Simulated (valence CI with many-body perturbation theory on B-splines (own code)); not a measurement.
# Rf XXXIII: calculated level list

Computed by relativistic CI+MBPT: four valence electrons over a frozen Dirac-Fock core [Xe] 4f14, a basis of 7 s, 7 p, 8 d, 6 f, 4 g, 1 h functions for each j, with the one-electron correlation potential Σ1 (screened to all orders), the two-electron term Σ2, the three-electron term Σ3, Breit, model QED; selected single and double excitations, second order for the rest, scaled by the run's own slope (own B-spline code, finite nucleus).

The last digits are not significant, and no measured levels were compared; by estimate large intervals hold to a few tenths of a per cent, small ones and those within an open d or f shell to about a per cent. Only levels of the ground parity were solved; by the run's estimate the other parity begins above the list, which can be wrong where configurations are misplaced.

Levels 1 to 31 of 31, with energies above the lowest level, (5d3/2^4) J=0. "Leading %" is the weight of the configuration and term that name the level; weights of strongly mixed levels are sums over their largest components and can fall short, so below about 35 % the name and the second component can differ from the true leading terms, or belong to a minority configuration. In the jj column 3d3/2^4 stands for four electrons in 3d with j = 3/2. Lifetimes count E1, E2, E3, M1 and M2 decay at the calculated energies, and are blank where another channel may lead or the interval is too uncertain; long ones can be off by a factor of two.

| No. | Configuration | Term | J | E (cm⁻¹) | Leading % | Leading jj | Lifetime | g |
| --- | --- | --- | --- | --- | --- | --- | --- | --- |
| 1 | 5d4 | 3P | 0 | 0 | 61 | 5d3/2^4 (99 %) |  |  |
| 2 | 5d4 | 5D | 1 | 178000 | 56 | 5d3/2^3 5d5/2 (99 %) | 7.35 μs | 1.498 |
| 3 | 5d4 | 3F | 4 | 207890 | 28 | 5d3/2^3 5d5/2 (99 %) |  | 1.062 |
| 4 | 5d4 | 5D | 2 | 213050 | 29 | 5d3/2^3 5d5/2 (97 %) | 1.02 ms | 1.192 |
| 5 | 5d4 | 3F | 3 | 220110 | 31 | 5d3/2^3 5d5/2 (98 %) | 57.9 ms | 1.109 |
| 6 | 5d4 | 5D | 2 | 376580 | 57 | 5d3/2^2 5d5/2^2 (97 %) | 4.30 μs | 1.319 |
| 7 | 5d4 | 5D | 0 | 376850 | 67 | 5d3/2^2 5d5/2^2 (99 %) | 3.14 μs |  |
| 8 | 5d4 | 3H | 4 | 385420 | 40 | 5d3/2^2 5d5/2^2 (99 %) | 7.27 μs | 1.144 |
| 9 | 5d4 | 5D | 3 | 387620 | 49 | 5d3/2^2 5d5/2^2 (97 %) | 7.32 μs | 1.193 |
| 10 | 5d4 | 3H | 5 | 398730 | 66 | 5d3/2^2 5d5/2^2 (100 %) | 14.6 μs | 1.087 |
| 11 | 5d4 | 3D | 1 | 407540 | 44 | 5d3/2^2 5d5/2^2 (98 %) | 7.72 μs | 1.054 |
| 12 | 5d4 | 1I | 6 | 407690 | 55 | 5d3/2^2 5d5/2^2 (100 %) | 10.8 ms | 1.072 |
| 13 | 5d4 | 3F | 3 | 414750 | 45 | 5d3/2^2 5d5/2^2 (99 %) | 11.2 μs | 1.058 |
| 14 | 5d4 | 3G | 4 | 418470 | 52 | 5d3/2^2 5d5/2^2 (99 %) | 34.7 μs | 1.036 |
| 15 | 5d4 | 3F | 2 | 420500 | 34 | 5d3/2^2 5d5/2^2 (98 %) | 23.3 μs | 1.074 |
| 16 | 5d4 | 3F | 2 | 448760 | 53 | 5d3/2^2 5d5/2^2 (98 %) | 6.29 μs | 0.974 |
| 17 | 5d4 | 3F | 4 | 459250 | 64 | 5d3/2^2 5d5/2^2 (98 %) | 22.9 μs | 1.180 |
| 18 | 5d4 | 1D | 2 | 486880 | 48 | 5d3/2^2 5d5/2^2 (97 %) | 93.7 μs | 1.099 |
| 19 | 5d4 | 1S | 0 | 523860 | 51 | 5d3/2^2 5d5/2^2 (93 %) | 19.9 μs |  |
| 20 | 5d4 | 5D | 4 | 584770 | 41 | 5d3/2 5d5/2^3 (98 %) | 3.50 μs | 1.180 |
| 21 | 5d4 | 3F | 3 | 586590 | 40 | 5d3/2 5d5/2^3 (98 %) | 3.14 μs | 1.223 |
| 22 | 5d4 | 3D | 1 | 597680 | 46 | 5d3/2 5d5/2^3 (98 %) | 2.55 μs | 1.038 |
| 23 | 5d4 | 3G | 5 | 603150 | 66 | 5d3/2 5d5/2^3 (100 %) | 6.27 μs | 1.141 |
| 24 | 5d4 | 3H | 6 | 606030 | 55 | 5d3/2 5d5/2^3 (100 %) | 7.50 μs | 1.088 |
| 25 | 5d4 | 3F | 2 | 619060 | 45 | 5d3/2 5d5/2^3 (98 %) | 4.02 μs | 1.062 |
| 26 | 5d4 | 3D | 3 | 624150 | 36 | 5d3/2 5d5/2^3 (99 %) | 5.32 μs | 1.089 |
| 27 | 5d4 | 1S | 0 | 639580 | 70 | 5d3/2 5d5/2^3 (91 %) | 6.76 μs |  |
| 28 | 5d4 | 3P | 1 | 654150 | 87 | 5d3/2 5d5/2^3 (99 %) | 4.47 μs | 1.399 |
| 29 | 5d4 | 3F | 3 | 655770 | 63 | 5d3/2 5d5/2^3 (100 %) | 6.22 μs | 1.061 |
| 30 | 5d4 | 1G | 4 | 658820 | 62 | 5d3/2 5d5/2^3 (98 %) | 5.72 μs | 1.054 |
| 31 | 5d4 | 1D | 2 | 664690 | 56 | 5d3/2 5d5/2^3 (95 %) | 6.19 μs | 1.122 |

The ionisation energy to 5d3 4F_3/2 of the next ion comes out as 1037.2 eV (NIST: 1036 ± 4 eV (theoretical)). All 31 levels together are meant to be complete up to 691300 cm⁻¹.

The calculation behind this took 65 s of wall time on one thread of Arm Neoverse V2. The host was shared with other jobs.
